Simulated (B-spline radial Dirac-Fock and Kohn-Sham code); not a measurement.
Elastic scattering of 486 eV electrons by atomic americium

Level of theory: relativistic (Dirac) partial waves in the static field of the Dirac-Fock atom with Furness-McCarthy exchange, without polarisation or absorption potentials; a B-spline atomic structure program.

| θ (°) | dσ/dΩ (a₀²/sr) | Sherman function |
| --- | --- | --- |
| 0 | 252 | 0.000 |
| 0.5 | 250 | 0.000 |
| 1 | 244 | 0.000 |
| 2 | 220 | 0.000 |
| 4 | 150 | 0.000 |
| 8 | 49.8 | 0.000 |
| 12 | 18.7 | 0.006 |
| 16 | 9.49 | 0.017 |
| 24 | 4.11 | 0.029 |
| 32 | 1.45 | -0.003 |
| 45 | 0.439 | -0.108 |
| 60 | 1.07 | 0.097 |
| 75 | 0.0726 | 0.553 |
| 90 | 0.424 | -0.232 |
| 105 | 0.464 | -0.155 |
| 120 | 0.00338 | -0.225 |
| 135 | 0.239 | 0.047 |
| 150 | 0.0340 | -0.124 |
| 165 | 0.550 | -0.021 |
| 180 | 1.38 | 0.000 |

Q: What integrated cross sections go with this distribution?

A: The total elastic cross section is 18.1 a₀², the first transport cross section 4.12 a₀² and the second, weighted with (3/2) sin²θ, 5.72 a₀². The mean deflection is ⟨1 − cos θ⟩ = 0.228, and 9.9 % of the collisions scatter beyond 90°.

On this grid of angles the cross section has minima near 45°, 75°, 120°, 150°, from interference among the few low partial waves with large phase shifts.

Phase shifts modulo π (rad) for κ = −1 to −5: 0.656, 1.398, -0.977, -0.436, 0.080.

Values without a named source are computed, but for edge energies of neutral atoms, which are taken from tables.
